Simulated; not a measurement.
`[CH3][Al]([Cl])[Br]` and `CB(Cl)Br` differ in one element.

PBE0-D4/def2-TZVP geometries, multiplicity 1.

Scalar relativity is left out up to krypton.

```tsv
property	`[CH3][Al]([Cl])[Br]`
LUMO energy (PBE0/def2-TZVPP) / eV	-1.01
HOMO–LUMO gap (B3LYP/def2-TZVPP) / eV	7.05
HOMO energy (PBE/def2-TZVPP) / eV	-7.24
HOMO energy (B3LYP/def2-TZVPP) / eV	-8.26
size of the dipole moment (PBE/def2-TZVPP) / D	1.93
HOMO–LUMO gap (ωB97M-V/def2-TZVPP) / eV	11.39
```

Problem. What does the change do to each property? (An estimate is asked.)

Solution. Computed: 
```
                                      property  `CB(Cl)Br`  shift
            LUMO energy (PBE0/def2-TZVPP) / eV       -1.39  -0.38
         HOMO–LUMO gap (B3LYP/def2-TZVPP) / eV        6.54  -0.51
             HOMO energy (PBE/def2-TZVPP) / eV       -7.07   0.17
           HOMO energy (B3LYP/def2-TZVPP) / eV       -8.11   0.15
size of the dipole moment (PBE/def2-TZVPP) / D        1.35  -0.58
       HOMO–LUMO gap (ωB97M-V/def2-TZVPP) / eV       11.30  -0.09
```

With PBE0 the HOMO rises by 0.15 eV and the LUMO falls by 0.38 eV, so the gap narrows by about 0.53 eV. PBE moves the HOMO by 0.17 eV and ωB97M-V by 0.12 eV. Dipoles are sizes alone; their direction can turn.

B3LYP here is the variant with VWN-RPA as its local correlation; programs differ in this.

Spin–orbit coupling is left out; it splits and shifts lone-pair levels of the heavy atoms by tenths of an eV.

Positive LUMOs are unbound, so they and the gaps depend on the basis.

Wall-clock times of runs on species here (7 atoms): PBE0-D4/def2-TZVPP single point (2 runs), 4.9 to 6.5 s each; B97M-V/def2-TZVPP single point (2 runs), 13 to 17 s each; wB97M-V/def2-TZVPP single point (2 runs), 16 to 23 s each; PBE0-D4/def2-TZVP relaxation (2 runs), 33 to 39 s each; PBE0-D4/def2-TZVP vibrational analysis (2 runs), 3.1 to 3.4 min each. They ran on 2 threads (processor not recorded). The program was a development build.
